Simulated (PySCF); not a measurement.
Two species compared at the same levels of theory.

First species: C₉H₁₈.
SMILES: `CC(C)(C)C1CCCC1`

Second species: C3H4N2O.
Z-matrix (Å and degrees, PBE0-D3(BJ)/def2-SVP geometry), rows numbered from 1:
```
C 
C   1  1.4784
N   2  1.2984  1  129.03
C   3  1.3650  2  101.99  1   179.15
N   4  1.3019  3  114.79  2     0.07
O   2  1.3351  1  118.49  3   179.17
H   1  1.0989  2  110.70  3   132.27
H   1  1.1009  2  110.40  3  -108.49
H   1  1.0957  2  109.11  3    11.20
H   4  1.0898  3  123.93  2  -179.90
```

Levels: PBE0/def2-SVPD for HOMO energy, LUMO energy, HOMO–LUMO gap and static isotropic polarisability; TDDFT PBE0/def2-SVPD for lowest singlet excitation; TDA PBE0/def2-SVPD for lowest triplet excitation (Tamm–Dancoff). Geometries: PBE0-D3(BJ)/def2-SVP. Each structure is a single optimised conformer of the isolated species, non-relativistic unless stated. Electronic properties by PySCF.

(1) Which has the higher HOMO energy?

(2) Which of the two has the higher LUMO energy, and by how much?

(3) Which of the two has the higher static isotropic polarisability, and by how much?

(4) Which has the higher T1 energy?

(5) Which of the two has the higher HOMO–LUMO gap, and by how much?

(6) Which has the higher S1 energy?

Results:

(1) The second: -8.41 eV against -8.50 eV, a difference of 0.09 eV.

(2) The first: 0.63 eV against -0.77 eV, a difference of 1.40 eV.

(3) The first: 105.8 au against 49.4 au, a difference of 56.4 au.

(4) The first: 7.91 eV against 4.60 eV, a difference of 3.31 eV.

(5) The first: 9.13 eV against 7.64 eV, a difference of 1.49 eV.

(6) The first: 8.08 eV against 6.12 eV, a difference of 1.96 eV.

On the first: In wavenumbers S1 is 65200 cm⁻¹ (1 eV = 8065.54 cm⁻¹). No computed singlet falls in the visible range (750 to 380 nm, 1.65 to 3.26 eV); S1 lies 4.82 eV above its blue end.

On the second: The vertical singlet–triplet gap S1 − T1 is 1.52 eV (TDDFT singlet less Tamm–Dancoff triplet; S1: HOMO−1→LUMO, weight 0.99; T1: HOMO→LUMO, weight 0.93). No computed singlet falls in the visible range (750 to 380 nm, 1.65 to 3.26 eV); S1 lies 2.86 eV above its blue end.

Run times: of two timed runs behind this (TDDFT PBE0/def2-SVPD; inputs of 10 to 27 atoms), the shorter took 47 s of wall time and the longer 8.9 min, on one thread of Arm Neoverse V1 (where recorded). Some hosts were shared, so the times are rough.
